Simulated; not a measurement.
All-electron atom: Cf X in [Hg] 5f7 6p2.

All-electron calculation, Dirac Kohn-Sham, PBE, spin-unpolarised, spherical densities, point nucleus; open shells fill j = l - 1/2 first. Program: a radial shooting solver on a logarithmic mesh with Libxc functionals.

Energy parts (Ry):
total: -66177.5828
kinetic: 84556.2433
electron-nucleus: -173223.3348
Hartree: 23559.3419
exchange-correlation: -1069.8333

Orbitals (lengths in bohr, moments of r in powers of bohr; r(max) is where P^2 peaks):
| orbital | occ. | eigenvalue (Ry) | <1/r> | r(max) |
|---|---|---|---|---|
| 1s1/2 | 2 | -9965.607 | 139.0 | 0.007182 |
| 2s1/2 | 2 | -1915.094 | 35.63 | 0.04389 |
| 2p1/2 | 2 | -1849.656 | 35.45 | 0.03074 |
| 2p3/2 | 4 | -1462.067 | 24.53 | 0.04050 |
| 3s1/2 | 2 | -500.2697 | 12.84 | 0.1244 |
| 3p1/2 | 2 | -470.7138 | 12.71 | 0.1147 |
| 3p3/2 | 4 | -379.9117 | 9.808 | 0.1340 |
| 3d3/2 | 4 | -334.6996 | 9.712 | 0.1025 |
| 3d5/2 | 6 | -317.0171 | 9.171 | 0.1075 |
| 4s1/2 | 2 | -139.2460 | 5.503 | 0.2760 |
| 4p1/2 | 2 | -125.7212 | 5.381 | 0.2715 |
| 4p3/2 | 4 | -101.2899 | 4.388 | 0.3080 |
| 4d3/2 | 4 | -80.26938 | 4.214 | 0.2948 |
| 4d5/2 | 6 | -75.89126 | 4.023 | 0.3050 |
| 4f5/2 | 6 | -48.20400 | 3.780 | 0.2556 |
| 4f7/2 | 8 | -47.00354 | 3.708 | 0.2599 |
| 5s1/2 | 2 | -39.20419 | 2.489 | 0.5638 |
| 5p1/2 | 2 | -33.70957 | 2.374 | 0.5766 |
| 5p3/2 | 4 | -27.46308 | 1.999 | 0.6495 |
| 5d3/2 | 4 | -19.46776 | 1.789 | 0.6893 |
| 5d5/2 | 6 | -18.52451 | 1.716 | 0.7119 |
| 6s1/2 | 2 | -13.06966 | 1.120 | 1.150 |
| 6p1/2 | 2 | -11.22846 | 1.033 | 1.225 |
| 6p3/2 | 0 | -9.85053 | 0.8977 | 1.379 |
| 5f5/2 | 6 | -9.62022 | 1.313 | 0.8333 |
| 5f7/2 | 1 | -9.46263 | 1.289 | 0.8474 |
| 6d3/2 | 0 | -7.39263 | 0.7567 | 1.604 |
| 6d5/2 | 0 | -7.20615 | 0.7354 | 1.652 |
| 7s1/2 | 0 | -6.40578 | 0.5945 | 2.227 |
| 7p1/2 | 0 | -5.69650 | 0.5544 | 2.397 |
| 7p3/2 | 0 | -5.20995 | 0.5059 | 2.623 |

The highest occupied level is 5f7/2 at -128.75 eV. The configuration is held as typed, so some empty levels lie below it. For comparison, the ionisation energy in NIST's Atomic Spectra Database is 152 eV (theoretical). In exact Kohn-Sham theory the highest level is minus the ionisation energy, but local and semilocal functionals leave it too shallow, through self-interaction and a potential that decays too fast; potentials with the right tail come closer. Summed over all electrons, <r^2> = 29.33 bohr^2, which gives a Langevin (diamagnetic) susceptibility term of -23.2 x 10^-6 cm^3/mol. The density falls to 0.001 e/bohr^3 at r = 2.61 bohr.

Beside tabulated values, note that spin-unpolarised runs miss the spin-polarisation part of the exchange energy of open shells.

Run time: the calculation behind this took 0.19 s of wall time on one thread (processor not recorded).
